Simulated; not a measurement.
Nudged elastic band run: AlGeH8NOSn

Input:

```yaml
crystal:
  periodic: [false, false, false]
  atoms:
    - { symbol: O, position_ang: [-2.339033, -0.708551, 0.769096] }
    - { symbol: Ge, position_ang: [-1.096369, -1.750016, 0.054756] }
    - { symbol: Sn, position_ang: [1.317405, -0.767376, 0.52893] }
    - { symbol: "N", position_ang: [1.381902, 1.184793, -0.096608] }
    - { symbol: Al, position_ang: [0.145388, 2.284376, -0.725735] }
    - { symbol: H, position_ang: [-2.485035, 0.117776, 0.333195] }
    - { symbol: H, position_ang: [-1.34761, -1.893888, -1.455749] }
    - { symbol: H, position_ang: [-1.270541, -3.108457, 0.739505] }
    - { symbol: H, position_ang: [1.705811, -0.812806, 2.199505] }
    - { symbol: H, position_ang: [2.530685, -1.631552, -0.325841] }
    - { symbol: H, position_ang: [2.306528, 1.570836, 0.004925] }
    - { symbol: H, position_ang: [-1.32229, 1.708872, -0.889617] }
    - { symbol: H, position_ang: [0.493657, 3.771293, -1.121562] }
basis:
  gaussian: { orbitals: def2-SVP }
hamiltonian:
  xc: hf
neb:
  order_check: false
  images: 5
  f_tol: 0.03
  max_iterations: 41
  final_atoms:
    - { symbol: O, position_ang: [-2.31107987, -1.23346165, 1.47823368] }
    - { symbol: Ge, position_ang: [-1.23506044, -1.90915794, 0.23528982] }
    - { symbol: Sn, position_ang: [1.09808622, -0.66616964, 0.36460242] }
    - { symbol: "N", position_ang: [0.80320144, 1.35082651, 0.15012606] }
    - { symbol: Al, position_ang: [0.86707654, 2.41889443, -1.26634583] }
    - { symbol: H, position_ang: [-2.60354464, -0.344959, 1.34883206] }
    - { symbol: H, position_ang: [-1.88851977, -1.72725005, -1.14721836] }
    - { symbol: H, position_ang: [-1.1417323, -3.39993285, 0.56850657] }
    - { symbol: H, position_ang: [1.83984751, -0.90133198, 1.89163447] }
    - { symbol: H, position_ang: [2.16705062, -1.15679587, -0.88039491] }
    - { symbol: H, position_ang: [0.65566998, 1.79564187, 1.04129794] }
    - { symbol: H, position_ang: [1.08828863, 1.76116218, -2.68648564] }
    - { symbol: H, position_ang: [0.68121409, 3.97783401, -1.08327829] }
  initial_path:
    images:
      - { positions_ang: [[-2.339033, -0.708551, 0.769096], [-1.096369, -1.750016, 0.054756], [1.317405, -0.767376, 0.52893], [1.381902, 1.184793, -0.096608], [0.145388, 2.284376, -0.725735], [-2.485035, 0.117776, 0.333195], [-1.34761, -1.893888, -1.455749], [-1.270541, -3.108457, 0.739505], [1.705811, -0.812806, 2.199505], [2.530685, -1.631552, -0.325841], [2.306528, 1.570836, 0.004925], [-1.32229, 1.708872, -0.889617], [0.493657, 3.771293, -1.121562]] }
      - { positions_ang: [[-2.42739994, -0.9718843, 0.8005542], [-1.12630811, -1.88747987, 0.08479724], [1.09885837, -0.63743411, 0.39893429], [0.96561887, 1.22802013, -0.37823983], [0.54386217, 2.42133942, -0.58354626], [-2.64937833, -0.18193931, 0.29520873], [-1.38353059, -2.12430549, -1.40937883], [-1.07887979, -3.1920833, 0.81153133], [1.49870157, -0.5065286, 2.07605569], [2.39889376, -1.43370985, -0.41609442], [1.27715675, 1.58105826, -0.1651665], [-0.09713897, 1.92759076, -0.29177876], [1.00004226, 3.74265628, -1.20807687]] }
      - { positions_ang: [[-2.51576689, -1.2352176, 0.83201239], [-1.15624722, -2.02494375, 0.11483848], [0.88031173, -0.50749222, 0.26893858], [0.54933573, 1.27124726, -0.65987167], [0.94233633, 2.55830284, -0.44135752], [-2.81372166, -0.48165463, 0.25722246], [-1.41945118, -2.35472297, -1.36300867], [-0.88721858, -3.27570961, 0.88355767], [1.29159214, -0.20025121, 1.95260637], [2.26710252, -1.23586771, -0.50634783], [0.24778549, 1.59128052, -0.33525801], [1.12801205, 2.14630952, 0.30605948], [1.50642753, 3.71401956, -1.29459173]] }
      - { positions_ang: [[-2.60413383, -1.4985509, 0.86347059], [-1.18618633, -2.16240762, 0.14487971], [0.6617651, -0.37755033, 0.13894287], [0.1330526, 1.31447438, -0.9415035], [1.3408105, 2.69526625, -0.29916878], [-2.97806499, -0.78136994, 0.2192362], [-1.45537177, -2.58514046, -1.3166385], [-0.69555737, -3.35933591, 0.955584], [1.08448271, 0.10602619, 1.82915706], [2.13531128, -1.03802556, -0.59660125], [-0.78158576, 1.60150277, -0.50534951], [2.35316308, 2.36502828, 0.90389772], [2.01281279, 3.68538284, -1.3811066]] }
      - { positions_ang: [[-2.50644918, -1.41018782, 1.06839162], [-1.2024777, -2.07799106, 0.17501642], [0.80720548, -0.47375677, 0.21416272], [0.35643555, 1.32659176, -0.57762698], [1.18289918, 2.60314231, -0.62156113], [-2.85322487, -0.63589963, 0.59576815], [-1.59975444, -2.29917699, -1.26016512], [-0.84428235, -3.37286823, 0.82655819], [1.33627098, -0.22975987, 1.84998286], [2.14589106, -1.07761567, -0.69119914], [-0.30250052, 1.6662158, 0.01019964], [1.93153826, 2.16373958, -0.29289673], [1.56894656, 3.78286656, -1.2818305]] }
      - { positions_ang: [[-2.40876453, -1.32182473, 1.27331265], [-1.21876907, -1.9935745, 0.20515312], [0.95264585, -0.5699632, 0.28938257], [0.57981849, 1.33870913, -0.21375046], [1.02498786, 2.51101837, -0.94395348], [-2.72838476, -0.49042932, 0.9723001], [-1.7441371, -2.01321352, -1.20369174], [-0.99300732, -3.38640054, 0.69753238], [1.58805924, -0.56554593, 1.87080866], [2.15647084, -1.11720577, -0.78579702], [0.17658473, 1.73092884, 0.52574879], [1.50991344, 1.96245088, -1.48969119], [1.12508032, 3.88035028, -1.18255439]] }
      - { positions_ang: [[-2.31107987, -1.23346165, 1.47823368], [-1.23506044, -1.90915794, 0.23528982], [1.09808622, -0.66616964, 0.36460242], [0.80320144, 1.35082651, 0.15012606], [0.86707654, 2.41889443, -1.26634583], [-2.60354464, -0.344959, 1.34883206], [-1.88851977, -1.72725005, -1.14721836], [-1.1417323, -3.39993285, 0.56850657], [1.83984751, -0.90133198, 1.89163447], [2.16705062, -1.15679587, -0.88039491], [0.65566998, 1.79564187, 1.04129794], [1.08828863, 1.76116218, -2.68648564], [0.68121409, 3.97783401, -1.08327829]] }
```

Launched with:

```bash
$ dft run input.yaml --threads 2 --pin off --max-ram 3072MiB --backend cpu --events-out ev --progress --plain --runs-dir out
```

Output, in part (warnings, iteration lines):

```
NEB end point (image 0): max|allowed force component| = 1.458e-2 eV/Å (the criterion of neb.relax_end_points is 1.000e-2)
NEB end point (image 6): max|allowed force component| = 4.629e-3 eV/Å (the criterion of neb.relax_end_points is 1.000e-2)
NEB iter   1: max|band force component| = 1.406e2 eV/Å  barrier→ = 46.2902 eV  barrier← = 46.2269 eV  Δτ_max = 0.2000 Å  (262 SCF iters)
NEB iter   2: max|band force component| = 5.254e1 eV/Å  barrier→ = 20.8785 eV  barrier← = 20.8152 eV  Δτ_max = 0.2000 Å  (172 SCF iters)
NEB iter   3: max|band force component| = 2.971e1 eV/Å  barrier→ = 11.7098 eV  barrier← = 11.6465 eV  Δτ_max = 0.1996 Å  (169 SCF iters)
NEB iter   4: max|band force component| = 1.251e1 eV/Å  barrier→ = 6.2154 eV  barrier← = 6.1521 eV  Δτ_max = 0.2000 Å  (169 SCF iters)
NEB iter   5: max|band force component| = 4.538e0 eV/Å  barrier→ = 3.5987 eV  barrier← = 3.5354 eV  Δτ_max = 0.2000 Å  (169 SCF iters)
NEB iter   6: max|band force component| = 2.113e0 eV/Å  barrier→ = 2.5176 eV  barrier← = 2.4543 eV  Δτ_max = 0.2000 Å  (168 SCF iters)
NEB iter   7: max|band force component| = 2.522e0 eV/Å  barrier→ = 2.2581 eV  barrier← = 2.1948 eV  Δτ_max = 0.1018 Å  (168 SCF iters)
NEB iter   8: max|band force component| = 1.893e0 eV/Å  barrier→ = 1.8553 eV  barrier← = 1.7920 eV  Δτ_max = 0.1008 Å  (168 SCF iters)
NEB iter   9: max|band force component| = 1.204e0 eV/Å  barrier→ = 1.5443 eV  barrier← = 1.4809 eV  Δτ_max = 0.1008 Å  (170 SCF iters)
NEB iter  10: max|band force component| = 7.664e-1 eV/Å  barrier→ = 1.3346 eV  barrier← = 1.2712 eV  Δτ_max = 0.2000 Å  (169 SCF iters)
NEB iter  11: max|band force component| = 9.993e-1 eV/Å  barrier→ = 0.9818 eV  barrier← = 0.9185 eV  Δτ_max = 0.0992 Å  (166 SCF iters)
NEB iter  12: max|band force component| = 6.023e-1 eV/Å  barrier→ = 0.8465 eV  barrier← = 0.7831 eV  Δτ_max = 0.1016 Å  (173 SCF iters)
NEB iter  13: max|band force component| = 5.285e-1 eV/Å  barrier→ = 0.7352 eV  barrier← = 0.6719 eV  Δτ_max = 0.1006 Å  (171 SCF iters)
NEB iter  14: max|band force component| = 4.682e-1 eV/Å  barrier→ = 0.6280 eV  barrier← = 0.5647 eV  CI = image 2  Δτ_max = 0.1972 Å  (170 SCF iters)
NEB iter  15: max|band force component| = 4.760e-1 eV/Å  barrier→ = 0.4815 eV  barrier← = 0.4182 eV  CI = image 1  Δτ_max = 0.1995 Å  (167 SCF iters)
NEB iter  16: max|band force component| = 3.902e-1 eV/Å  barrier→ = 0.4812 eV  barrier← = 0.4179 eV  CI = image 1  Δτ_max = 0.1991 Å  (169 SCF iters)
NEB iter  17: max|band force component| = 4.007e-1 eV/Å  barrier→ = 0.4815 eV  barrier← = 0.4182 eV  CI = image 1  Δτ_max = 0.1990 Å  (170 SCF iters)
NEB iter  18: max|band force component| = 1.035e0 eV/Å  barrier→ = 0.5206 eV  barrier← = 0.4573 eV  CI = image 3  Δτ_max = 0.1004 Å  (170 SCF iters)
NEB iter  19: max|band force component| = 4.920e-1 eV/Å  barrier→ = 0.4920 eV  barrier← = 0.4287 eV  CI = image 1  Δτ_max = 0.2000 Å  (174 SCF iters)
NEB iter  20: max|band force component| = 1.560e0 eV/Å  barrier→ = 0.6229 eV  barrier← = 0.5596 eV  CI = image 3  Δτ_max = 0.2000 Å  (167 SCF iters)
NEB iter  21: max|band force component| = 8.134e-1 eV/Å  barrier→ = 0.5403 eV  barrier← = 0.4769 eV  CI = image 3  Δτ_max = 0.2000 Å  (167 SCF iters)
NEB iter  22: max|band force component| = 3.309e-1 eV/Å  barrier→ = 0.4801 eV  barrier← = 0.4168 eV  CI = image 3  Δτ_max = 0.1999 Å  (167 SCF iters)
NEB iter  23: max|band force component| = 3.855e-1 eV/Å  barrier→ = 0.4750 eV  barrier← = 0.4117 eV  CI = image 3  Δτ_max = 0.2000 Å  (169 SCF iters)
NEB iter  24: max|band force component| = 3.873e-1 eV/Å  barrier→ = 0.4849 eV  barrier← = 0.4216 eV  CI = image 3  Δτ_max = 0.2000 Å  (170 SCF iters)
NEB iter  25: max|band force component| = 4.030e-1 eV/Å  barrier→ = 0.4925 eV  barrier← = 0.4292 eV  CI = image 3  Δτ_max = 0.2000 Å  (171 SCF iters)
NEB iter  26: max|band force component| = 3.636e-1 eV/Å  barrier→ = 0.4813 eV  barrier← = 0.4180 eV  CI = image 3  Δτ_max = 0.2000 Å  (170 SCF iters)
NEB iter  27: max|band force component| = 2.828e-1 eV/Å  barrier→ = 0.4561 eV  barrier← = 0.3928 eV  CI = image 3  Δτ_max = 0.2000 Å  (173 SCF iters)
NEB iter  28: max|band force component| = 2.490e-1 eV/Å  barrier→ = 0.4273 eV  barrier← = 0.3640 eV  CI = image 3  Δτ_max = 0.2000 Å  (172 SCF iters)
NEB iter  29: max|band force component| = 3.903e-1 eV/Å  barrier→ = 0.4118 eV  barrier← = 0.3485 eV  CI = image 3  Δτ_max = 0.1007 Å  (169 SCF iters)
NEB iter  30: max|band force component| = 4.271e-1 eV/Å  barrier→ = 0.4104 eV  barrier← = 0.3471 eV  CI = image 3  Δτ_max = 0.0503 Å  (172 SCF iters)
NEB iter  31: max|band force component| = 2.978e-1 eV/Å  barrier→ = 0.4037 eV  barrier← = 0.3404 eV  CI = image 3  Δτ_max = 0.0501 Å  (177 SCF iters)
NEB iter  32: max|band force component| = 2.789e-1 eV/Å  barrier→ = 0.3990 eV  barrier← = 0.3357 eV  CI = image 3  Δτ_max = 0.0501 Å  (176 SCF iters)
NEB iter  33: max|band force component| = 1.630e-1 eV/Å  barrier→ = 0.3900 eV  barrier← = 0.3267 eV  CI = image 3  Δτ_max = 0.0499 Å  (175 SCF iters)
NEB iter  34: max|band force component| = 2.074e-1 eV/Å  barrier→ = 0.3857 eV  barrier← = 0.3223 eV  CI = image 3  Δτ_max = 0.1002 Å  (167 SCF iters)
NEB iter  35: max|band force component| = 2.594e-1 eV/Å  barrier→ = 0.3836 eV  barrier← = 0.3203 eV  CI = image 3  Δτ_max = 0.2000 Å  (164 SCF iters)
NEB iter  36: max|band force component| = 1.447e0 eV/Å  barrier→ = 0.3824 eV  barrier← = 0.3190 eV  CI = image 3  Δτ_max = 0.1025 Å  (170 SCF iters)
NEB iter  37: max|band force component| = 5.719e-1 eV/Å  barrier→ = 0.3816 eV  barrier← = 0.3183 eV  CI = image 3  Δτ_max = 0.1982 Å  (164 SCF iters)
NEB iter  38: max|band force component| = 1.047e0 eV/Å  barrier→ = 0.3804 eV  barrier← = 0.3171 eV  CI = image 3  Δτ_max = 0.1004 Å  (173 SCF iters)
NEB iter  39: max|band force component| = 3.571e-1 eV/Å  barrier→ = 0.3801 eV  barrier← = 0.3168 eV  CI = image 3  Δτ_max = 0.2000 Å  (170 SCF iters)
NEB iter  40: max|band force component| = 3.418e-1 eV/Å  barrier→ = 0.3792 eV  barrier← = 0.3159 eV  CI = image 3  Δτ_max = 0.1982 Å  (163 SCF iters)
NEB iter  41: max|band force component| = 3.432e-1 eV/Å  barrier→ = 0.3789 eV  barrier← = 0.3156 eV  CI = image 3  Δτ_max = 0.2000 Å  (172 SCF iters)
Error: NEB band did not converge after 41 iterations: max|band force component| = 3.43e-1 eV/Å (threshold 3.0e-2); raise `neb.max_iterations` in a new run, which can start from the last band evaluated (`neb.initial_path`, with `crystal.atoms` and `neb.final_atoms` set to its first and last images), …
```

The run ended unconverged. The band didn't meet its force threshold, so its energies are provisional: the largest band force was still 0.34 eV/Å, and over the last iterations the top stayed at 0.38 eV. Neighbouring images lie up to 4.2 Å apart, so the band is torn or far too coarse. Inner images lie below an end point, which means an intermediate or an end that isn't the lowest structure nearby.

Final band (atoms are numbered from 1 in the order of the input):

```tsv
image	path coordinate (Å)	energy (kcal/mol)	dihedral Ge2–Sn3–N4–Al5 (°)
0	0.00	0.0	6
1	4.17	-6.9	-24
2	8.37	1.1	-64
3	12.57	8.7	-155
4	15.28	1.7	157
5	17.99	0.2	-150
6	20.70	1.5	-94
```

The run took 14 min on 2 threads of Intel(R) Xeon(R) 6975P-C (Granite Rapids), on a shared host, peak memory 0.5 GiB.
